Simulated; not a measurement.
Species: Ds I. Configuration: [Rn] 5f14 6d9 7s1 (a chosen configuration; the ground configuration is not known).

Method: Dirac Kohn-Sham, LDA (Slater exchange, Perdew-Wang correlation), spin-unpolarised, spherical densities, finite nucleus; open shells are shared between the two j in proportion to 2j + 1; Fermi nuclear charge, rms radius 6.05 fm (estimated from 0.836 A^(1/3) + 0.57 fm); computed with a radial shooting solver on a logarithmic mesh with Libxc functionals.

Energy parts (hartree):
part                        energy
total                  -45040.2865
kinetic                 62964.6637
electron-nucleus      -123538.1277
Hartree                 16188.9736
exchange-correlation     -655.7961

Orbitals (lengths in bohr, moments of r in powers of bohr):
orbital  occ.  eigenvalue (hartree)      <r>
1s1/2       2             -6690.673  0.01018
2s1/2       2             -1347.035  0.04174
2p1/2       2             -1312.228  0.03254
2p3/2       4             -953.0525  0.04557
3s1/2       2             -358.7243   0.1103
3p1/2       2             -341.5649   0.1021
3p3/2       4             -255.1206   0.1253
3d3/2       4             -227.8915   0.1069
3d5/2       6             -212.7601   0.1133
4s1/2       2             -101.0711   0.2370
4p1/2       2             -92.69462   0.2324
4p3/2       4             -68.25155   0.2752
4d3/2       4             -55.09980   0.2668
4d5/2       6             -51.07243   0.2783
4f5/2       6             -33.77515   0.2577
4f7/2       8             -32.59933   0.2631
5s1/2       2             -25.51650   0.4704
5p1/2       2             -21.80411   0.4787
5p3/2       4             -14.88567   0.5641
5d3/2       4              -9.45515   0.5996
5d5/2       6              -8.46585   0.6259
5f5/2       6              -2.13379   0.7451
5f7/2       8              -1.93644   0.7639
6s1/2       2              -4.31712   0.9780
6p1/2       2              -3.02475    1.051
6p3/2       4              -1.67566    1.298
6d3/2     3.6              -0.27776    1.836
6d5/2     5.4              -0.18842    2.029
7s1/2       1              -0.30464    2.651
7p1/2       0              -0.09322    3.574
7p3/2       0              -0.02689    5.254

The highest occupied level is 6d5/2 at -5.127 eV. The electron density at the nucleus is 2.903e+07 e/bohr^3. The density falls to 0.001 e/bohr^3 at r = 4.45 bohr.

Timing: the calculation behind this took 0.18 s of wall time on one thread (processor not recorded).
